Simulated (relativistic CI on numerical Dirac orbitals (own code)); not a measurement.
Radial parameters of Bk LXXXIV

Computed by Dirac-Coulomb-Breit CI, KLI orbitals optimised for each configuration, model QED (radiative potential, 1s self-energy scaled to tabulated hydrogen-like ionisation energies), unscaled Slater integrals (own radial code, finite nucleus).

Slater integrals F^k, G^k are unscaled and averaged over j, outside the closed core [Ne]; ζ comes from projecting the Hamiltonian with its Breit term on Σ l·s of the shell.

- 3s²3p²: F^2(3p,3p) = 742420, ζ(3p) = 7.4023e+06 cm⁻¹; <r>(3p) = 0.1285, <r^2>(3p) = 0.0193 (bohr units).
- 3s²3p3d: ζ(3p) = 7.4009e+06, F^2(3p,3d) = 756930, G^1(3p,3d) = 786460, G^3(3p,3d) = 529190, ζ(3d) = 911940 cm⁻¹; <r>(3p) = 0.1285, <r^2>(3p) = 0.01931, <r>(3d) = 0.1162, <r^2>(3d) = 0.01556 (bohr units).
- 3s3p³: F^2(3p,3p) = 742310, G^1(3s,3p) = 962640, ζ(3p) = 7.4033e+06 cm⁻¹; <r>(3s) = 0.1271, <r^2>(3s) = 0.01861, <r>(3p) = 0.1285, <r^2>(3p) = 0.0193 (bohr units).

Averages of the first 10 configurations, taken without configuration mixing, which lowers the lowest level and can move excited configurations by several eV; other configurations of the list can lie among them:

```json
{"Configuration": "3s²3p²", "Parity": "even", "States": "15", "Average energy above the lowest level (eV)": "1829.8"}
{"Configuration": "3s²3p3d", "Parity": "odd", "States": "60", "Average energy above the lowest level (eV)": "2782.0"}
{"Configuration": "3s3p³", "Parity": "odd", "States": "40", "Average energy above the lowest level (eV)": "3025.0"}
{"Configuration": "3s²3d²", "Parity": "even", "States": "45", "Average energy above the lowest level (eV)": "3746.8"}
{"Configuration": "3p⁴", "Parity": "even", "States": "15", "Average energy above the lowest level (eV)": "4254.0"}
{"Configuration": "3s3p²3d", "Parity": "even", "States": "300", "Average energy above the lowest level (eV)": "3962.6"}
{"Configuration": "3p²3d²", "Parity": "even", "States": "675", "Average energy above the lowest level (eV)": "6112.4"}
{"Configuration": "3s3p3d²", "Parity": "odd", "States": "540", "Average energy above the lowest level (eV)": "4912.8"}
{"Configuration": "3p³3d", "Parity": "odd", "States": "200", "Average energy above the lowest level (eV)": "5176.9"}
{"Configuration": "3s²3d4s", "Parity": "even", "States": "20", "Average energy above the lowest level (eV)": "7842.2"}
```

The run behind this took 0.77 s (wall time) on one thread (processor not recorded).
